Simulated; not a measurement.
A set of 12 reactions (hydrogenolysis), with CCSD(T)/CBS values in kJ/mol:

```tsv
reaction	ΔE
`O[SiH2]C[SiH](O)F` + H₂ → `C[SiH](O)F` + `O[SiH3]`	8.6
`C[Si](C)(C)O` + H₂ → `C[SiH](C)C` + H₂O	81.0
`FC[S][AlH2]` + H₂ → `C[S][AlH2]` + H–F	-98.0
`CC[N](C)[Ge]([Cl])([Cl])[Cl]` + H₂ → `[Cl][GeH]([Cl])[Cl]` + `CCNC`	10.3
`O[CH]([SiH3])[GeH3]` + H₂ → `O[CH2][GeH3]` + SiH₄	-29.8
`CC(F)OCCF` + H₂ → `COC(C)F` + `CF`	-42.8
`F[SiH2]O[SiH2][SiH3]` + H₂ → `[SiH3][SiH3]` + `O[SiH2]F`	75.7
`OB1CO1` + H₂ → `B1CO1` + H₂O	86.9
`CC(C)(C)C(N)=O` + H₂ → `CC(C)C(N)=O` + CH₄	-64.6
`[SiH3]O[AsH2]` + H₂ → `[AsH3]` + `O[SiH3]`	-48.5
`C=C[CH2][AlH][Cl]` + H₂ → `[AlH2][Cl]` + `C=CC`	-13.1
`OB(F)Br` + H₂ → `FBBr` + H₂O	110.9
```

Isolated molecules relaxed with PBE0-D4/def2-TZVP; ΔE leaves out vibrations. CCSD(T)/CBS is the MP2 limit (def2-TZVPP, def2-QZVPP) plus CCSD(T) − MP2 in def2-TZVPP, frozen cores. This one scheme is used for every species. DFT in def2-TZVPP. B3LYP here is the variant with VWN-RPA as its local correlation; programs differ in this. For As, Br, Ge outer-core shells are correlated without core-valence functions, which leaves a few kJ/mol of doubt a bond. Scalar relativity is left out up to krypton. One conformer a species, not always the lowest. Close contacts that the SMILES don't draw, and that count in the energies: Al···F 2.00 Å in `FC[S][AlH2]`.

Q: Give the mean, mean absolute and largest difference (level minus CCSD(T)/CBS, kJ/mol) for: PBE-D4, B3LYP-D4, ωB97X-V, B2PLYP, PBE0, MP2/def2-TZVPP, SCS-MP2/def2-TZVPP, CCSD/def2-TZVPP, CCSD(T)/def2-TZVPP, HF/def2-QZVPP, MP2/def2-QZVPP, SCS-MP2/def2-QZVPP, HF/CBS(def2), MP2/CBS(def2). (Best estimate.)

A: The calculation gave: 
```csv
level,mean,mean absolute,largest
PBE-D4,1.5,5.7,13.2
B3LYP-D4,0.4,4.9,8.7
ωB97X-V,0.0,4.4,13.2
B2PLYP,-4.7,7.1,-14.9
PBE0,-8.0,9.0,-26.2
MP2/def2-TZVPP,4.9,5.1,13.0
SCS-MP2/def2-TZVPP,-0.1,3.6,-6.4
CCSD/def2-TZVPP,-5.0,5.4,-11.8
CCSD(T)/def2-TZVPP,-0.2,2.0,-4.7
HF/def2-QZVPP,-20.4,20.4,-48.2
MP2/def2-QZVPP,5.1,5.5,12.0
SCS-MP2/def2-QZVPP,0.0,2.9,6.7
HF/CBS(def2),-20.4,20.4,-48.3
MP2/CBS(def2),5.1,5.8,12.1
```

The largest T1 diagnostic in the set is 0.016, for `B1CO1` (customary mark 0.02).

CCSD(T)/CBS is a level of theory with its own doubt, and the functionals carry their triple-zeta basis error, so these figures describe this set and don't rank the functionals.

Wall times of runs on species here (2 to 18 atoms): PBE-D4/def2-TZVPP single point (34 runs), 0.1 to 8 s each on 2 to 4 threads, plus one NVIDIA H100 GPU for 5 of the runs; wB97X-V/def2-TZVPP single point (34 runs), 0.15 to 19 s each on 2 to 4 threads, plus one NVIDIA H100 GPU for 5 of the runs; MP2/def2-QZVPP single point (25 runs), 4 to 49 s each on 2 to 4 threads, plus one NVIDIA H100 GPU for 6 of the runs; PBE0-D4/def2-TZVP vibrational analysis (29 runs), 0.15 s to 4.1 min each on 2 to 4 threads, plus one NVIDIA H100 GPU for 3 of the runs. They ran on various AMD EPYC, Arm Neoverse and Intel Xeon processors (where recorded). Some hosts and some GPUs were shared with other jobs. The program was a development build.
